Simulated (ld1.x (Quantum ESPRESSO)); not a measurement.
**Pseudopotential generation for aluminium (Al): TM, PBE, scalar-relativistic.**

Input for ld1.x (Quantum ESPRESSO) 7.5:

```
&input
   title='Al', zed=13., rel=1, dft='PBE', iswitch=3,
   config='[Ne] 3s1.5 3p1.5 3d-2',
   nld=3, rlderiv=1.85, eminld=-3.0, emaxld=5.0, deld=0.02
 /
 &inputp
   pseudotype=2, tm=.true., lloc=0,
   nlcc=.true.,
   file_pseudopw='Al.UPF', file_wfcaegen='ae.wfc', file_wfcncgen='nc.wfc', file_beta='beta', file_chi='chi'
 /
3
3P  2  1   1.50   0.00  1.65  1.65  0.0
3D  3  2  -2.00   0.10  1.70  1.70  0.0
3S  1  0   1.50   0.00  0.85  0.85  0.0
 &test
   configts(1)='3s1.5 3p1.5'
 /
```

Command:

```bash
ld1.x < Al.in > Al.out
```

Resulting log (shortened: banner, matrices, multipoles, cross overlaps and the repeated all-electron block are left out):

```
[... start of the log left out ...]

     ------------------------ End of All-electron run ------------------------

     --------------------- Generating NC pseudopotential ---------------------

      Generating local pot.: lloc=0, matching radius rcloc =   0.8500

      Computing core charge for nlcc:

       r > 1.33 : true rho core
       r < 1.33 : rho core = a sin(br)/r    a=   1.70  b=   2.05

      Integrated core pseudo-charge :   1.39

      Wfc   3P  rcut= 1.665  Using Troullier-Martins method

      Wfc   3D  rcut= 1.708  Using Troullier-Martins method

       Warning: n=1, l=0 expected 0 nodes, found 1
       Setting wfc to zero for this iteration
       (This warning will only be printed once per wavefunction)

       Warning: n=2, l=1 expected 0 nodes, found 1
       Setting wfc to zero for this iteration
       (This warning will only be printed once per wavefunction)

     ------------------- End of pseudopotential generation -------------------

     Computing logarithmic derivative in   1.85210

 %%%%%%%%%%%%%%%%%%%%%%%%%%%%%%%%%%%%%%%%%%%%%%%%%%%%%%%%%%%%%%%%%%%%%%%%%%%%%%
     Error in routine run_pseudo (1):
     Errors in PS-KS equation
 %%%%%%%%%%%%%%%%%%%%%%%%%%%%%%%%%%%%%%%%%%%%%%%%%%%%%%%%%%%%%%%%%%%%%%%%%%%%%%

     stopping ...
```

The run stopped because the pseudo-atom solver did not find the valence states with the expected number of nodes, which is the usual sign of a ghost state.

The run took about 0.66 s on one core of a shared server CPU.
